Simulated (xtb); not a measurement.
Relaxation of [BH3N]+ (intended: bonds B1–N2, B1–H3, N2–H4, N2–H5; bond B1-H3 stretched by 1.4 A). Method: GFN2-xTB (xtb 6.7.1).

```bash
xtb start.xyz --gfn 2 --chrg 1 --uhf 0 --ohess vtight --cycles 600 --iterations 500
```

```xyz
5

B      0.028594     0.350089    -0.366010
N     -0.043293    -0.551699     0.559496
H      0.168312     2.137840    -2.178560
H     -0.832064    -0.688414     1.203014
H      0.678351    -1.247725     0.782019
```

Output:

```
   -------------------------------------------------
          |                Calculation Setup                |
           -------------------------------------------------

          program call               : xtb start.xyz --gfn 2 --chrg 1 --uhf 0 --ohess vtight --cycles 600 --iterations 500
          coordinate file            : start.xyz


molecular fragmentation (1/2 indicates fragments):
11211
# atoms in fragment 1/2:     4     1
 fragment masses (1/2) :       26.83        1.01
CMA distance (Bohr)    :   6.364
constraining FC (au)   :  0.0500

           -------------------------------------------------
          |                 G F N 2 - x T B                 |
           -------------------------------------------------

        Reference                      10.1021/acs.jctc.8b01176
      * Hamiltonian:
        H0-scaling (s, p, d)           1.850000    2.230000    2.230000
        zeta-weighting                 0.500000
      * Dispersion:
        s8                             2.700000
        a1                             0.520000
        a2                             5.000000
        s9                             5.000000
      * Repulsion:
        kExp                           1.500000    1.000000
        rExp                           1.000000
      * Coulomb:
        alpha                          2.000000
        third order                    shell-resolved
        anisotropic                    true
        a3                             3.000000
        a5                             4.000000
        cn-shift                       1.200000
        cn-exp                         4.000000
        max-rad                        5.000000


          ...................................................
          :                      SETUP                      :
          :.................................................:
          :  # basis functions                  11          :
          :  # atomic orbitals                  11          :
          :  # shells                            7          :
          :  # electrons                        10          :
          :  max. iterations                   500          :
          :  Hamiltonian                  GFN2-xTB          :
          :  restarted?                      false          :
          :  GBSA solvation                  false          :
          :  PC potential                    false          :
          :  electronic temp.          300.0000000     K    :
          :  accuracy                    1.0000000          :
          :  -> integral cutoff          0.2500000E+02      :
          :  -> integral neglect         0.1000000E-07      :
          :  -> SCF convergence          0.1000000E-05 Eh   :
          :  -> wf. convergence          0.1000000E-03 e    :
          :  Broyden damping             0.4000000          :
          :  net charge                          1          :
          :  unpaired electrons                  0          :
          ...................................................

 iter      E             dE          RMSdq      gap      omega  full diag
   1     -4.9753505 -0.497535E+01  0.130E+01    2.15       0.0  T
   2     -4.4613267  0.514024E+00  0.919E+00    3.19       1.0  T
   3     -4.7967044 -0.335378E+00  0.847E+00    2.35       1.0  T
   4     -5.0396333 -0.242929E+00  0.527E+00    2.73       1.0  T
   5     -5.0391078  0.525448E-03  0.528E+00    2.73       1.0  T
   6     -5.1272800 -0.881722E-01  0.215E+00    2.04       1.0  T
   7     -5.1266561  0.623976E-03  0.197E+00    2.04       1.0  T
   8     -5.1256688  0.987255E-03  0.135E+00    1.83       1.0  T
   9     -5.1307748 -0.510600E-02  0.107E+00    1.83       1.0  T
  10     -5.1379918 -0.721698E-02  0.979E-02    1.88       1.0  T
  11     -5.1380469 -0.550878E-04  0.118E-02    1.88       3.8  T
  12     -5.1380469 -0.225004E-07  0.612E-03    1.88       7.3  T
  13     -5.1380472 -0.280976E-06  0.118E-03    1.88      38.0  T
  14     -5.1380472 -0.104165E-07  0.116E-04    1.88     384.8  T
  15     -5.1380472 -0.394182E-10  0.217E-05    1.88    2062.7  T

   *** convergence criteria satisfied after 15 iterations ***

         #    Occupation            Energy/Eh            Energy/eV
      -------------------------------------------------------------
         1        2.0000           -0.8641114             -23.5137
         2        2.0000           -0.7800651             -21.2267
         3        2.0000           -0.7723750             -21.0174
         4        2.0000           -0.7103806             -19.3304
         5        2.0000           -0.6314528             -17.1827 (HOMO)
         6                         -0.5623058             -15.3011 (LUMO)
         7                         -0.5135390             -13.9741
         8                         -0.4581083             -12.4658
         9                         -0.1824023              -4.9634
[...]
         6                         -0.5558230             -15.1247 (LUMO)
         7                         -0.5002391             -13.6122
         8                         -0.2462889              -6.7019
         9                         -0.0536881              -1.4609
        10                         -0.0143086              -0.3894
        11                          0.6372516              17.3405
      -------------------------------------------------------------
                  HL-Gap            0.1902064 Eh            5.1758 eV
             Fermi-level           -0.6509262 Eh          -17.7126 eV

     #   Z          covCN         q      C6AA      α(0)
     1   5 B        1.785     0.385    33.061    12.115
     2   7 N        2.559    -0.163    24.557     7.360
     3   1 H        0.945     0.132     1.521     1.928
     4   1 H        0.859     0.323     0.647     1.260
     5   1 H        0.859     0.323     0.647     1.261

 Mol. C6AA /au·bohr⁶  :        180.262198
 Mol. C8AA /au·bohr⁸  :       4734.355979
 Mol. α(0) /au        :         23.922996


Wiberg/Mayer (AO) data.
largest (>0.10) Wiberg bond orders for each atom

 ---------------------------------------------------------------------------
     #   Z sym  total        # sym  WBO       # sym  WBO       # sym  WBO
 ---------------------------------------------------------------------------
     1   5 B    3.030 --     2 N    1.948     3 H    0.974
     2   7 N    3.611 --     1 B    1.948     5 H    0.830     4 H    0.830
Molecule has the following symmetry elements: (C2) 2*(sigma)
It seems to be the C2v point group
     3   1 H    0.983 --     1 B    0.974
     4   1 H    0.895 --     2 N    0.830
     5   1 H    0.895 --     2 N    0.830
 ---------------------------------------------------------------------------

Topologies differ in total number of bonds
Writing topology from bond orders to xtbtopo.mol

molecular dipole:
                 x           y           z       tot (Debye)
 q only:       -0.007      -0.100       0.105
   full:       -0.014      -0.203       0.213       0.748
molecular quadrupole (traceless):
                xx          xy          yy          xz          yz          zz
 q only:       -1.454      -0.419       0.701      -0.868      -3.761       0.753
  q+dip:       -2.066      -0.629       0.998      -1.274      -5.436       1.069
   full:       -0.699      -0.890       0.353      -1.231      -3.642       0.346

           -------------------------------------------------
          |                Geometry Summary                 |
           -------------------------------------------------

      molecular mass/u    :       27.8415535
   center of mass at/Å    :        0.0019237       0.0274785      -0.0297138
  moments of inertia/u·Å² :        0.1393574E+01   0.1650937E+02   0.1790286E+02
rotational constants/cm⁻¹ :        0.1209669E+02   0.1021095E+01   0.9416169E+00

 * 4 selected distances

     #   Z          #   Z                                           value/Å
     1   5 B        2   7 N                                       1.2939007 (max)
     1   5 B        3   1 H                                       1.1500458
     2   7 N        4   1 H                                       1.0263952
     2   7 N        5   1 H                                       1.0263567 (min)

 * 3 distinct bonds (by element types)

   Z      Z             #   av. dist./Å        max./Å        min./Å
   1 H    5 B           1     1.1500458     1.1500458     1.1500458
   1 H    7 N           2     1.0263759     1.0263952     1.0263567
   5 B    7 N           1     1.2939007     1.2939007     1.2939007

           -------------------------------------------------
          |               Frequency Printout                |
           -------------------------------------------------
 projected vibrational frequencies (cm⁻¹)
eigval :       -0.00    -0.00    -0.00     0.00     0.00     0.00
eigval :      496.09   638.28   641.27   791.92  1245.42  1677.17
eigval :     2826.24  3207.97  3251.15
 reduced masses (amu)
   1:  7.22   2: 10.81   3:  8.71   4:  9.67   5:  9.49   6:  4.41   7:  1.69   8:  5.39
   9:  4.22  10:  3.37  11:  1.53  12: 10.80  13:  2.47  14:  2.05  15:  1.69
 IR intensities (km·mol⁻¹)
   1: 15.00   2: 32.15   3: 12.47   4: 24.39   5: 18.17   6:  7.69   7:  9.33   8:236.40
   9: 42.79  10:299.62  11:174.71  12:158.87  13: 19.32  14:252.41  15:223.21
 Raman intensities (Ä⁴*amu⁻¹)
   1:  0.00   2:  0.00   3:  0.00   4:  0.00   5:  0.00   6:  0.00   7:  0.00   8:  0.00
   9:  0.00  10:  0.00  11:  0.00  12:  0.00  13:  0.00  14:  0.00  15:  0.00
 output can be read by thermo (or use thermo option).
 writing <g98.out> molden fake output.
 recommended (thermochemical) frequency scaling factor: 1.0
           -------------------------------------------------
          |             Thermodynamic Functions             |
           -------------------------------------------------

c2v symmetry found (for desy threshold:  0.10E+00) used in thermo

          ...................................................
          :                      SETUP                      :
          :.................................................:
          :  # frequencies                           9      :
          :  # imaginary freq.                       0      :
          :  linear?                             false      :
          :  only rotor calc.                    false      :
          :  symmetry                              c2v      :
          :  rotational number                       2      :
          :  scaling factor                  1.0000000      :
          :  rotor cutoff                   50.0000000 cm⁻¹ :
          :  imag. cutoff                  -20.0000000 cm⁻¹ :
          :.................................................:

    mode    ω/cm⁻¹     T·S(HO)/kcal·mol⁻¹    T·S(FR)/kcal·mol⁻¹   T·S(vib)
   ------------------------------------------------------------------------
   ------------------------------------------------------------------------

   temp. (K)  partition function   enthalpy   heat capacity  entropy
                                   cal/mol     cal/K/mol   cal/K/mol   J/K/mol
 298.15  VIB   1.24                  378.269      4.038      1.694
         ROT   775.                  888.752      2.981     16.202
         INT   960.                 1267.021      7.019     17.896
         TR   0.142E+27             1481.254      4.968     35.890
         TOT                        2748.2751    11.9869    53.7868   225.0439

       T/K    H(0)-H(T)+PV         H(T)/Eh          T*S/Eh         G(T)/Eh
   ------------------------------------------------------------------------
    298.15    0.437966E-02    0.380408E-01    0.255558E-01    0.124849E-01
   ------------------------------------------------------------------------

         :::::::::::::::::::::::::::::::::::::::::::::::::::::
         ::                  THERMODYNAMIC                  ::
         :::::::::::::::::::::::::::::::::::::::::::::::::::::
         :: total free energy          -5.193965129522 Eh   ::
         ::.................................................::
         :: total energy               -5.206450072465 Eh   ::
         :: zero point energy           0.033661125400 Eh   ::
         :: G(RRHO) w/o ZPVE           -0.021176182457 Eh   ::
         :: G(RRHO) contrib.            0.012484942943 Eh   ::
         :::::::::::::::::::::::::::::::::::::::::::::::::::::

optimized geometry written to: xtbopt.xyz


           -------------------------------------------------
          | TOTAL ENERGY               -5.206450072465 Eh   |
          | TOTAL ENTHALPY             -5.168409291867 Eh   |
          | TOTAL FREE ENERGY          -5.193965129522 Eh   |
          | GRADIENT NORM               0.000591944040 Eh/α |
          | HOMO-LUMO GAP               5.175779955330 eV   |
           -------------------------------------------------
```

The relaxation converged, with a residual gradient norm of 0.00059 Eh/bohr. The stretched B1–H3 bond closed again, giving a C2v minimum with no imaginary frequencies.
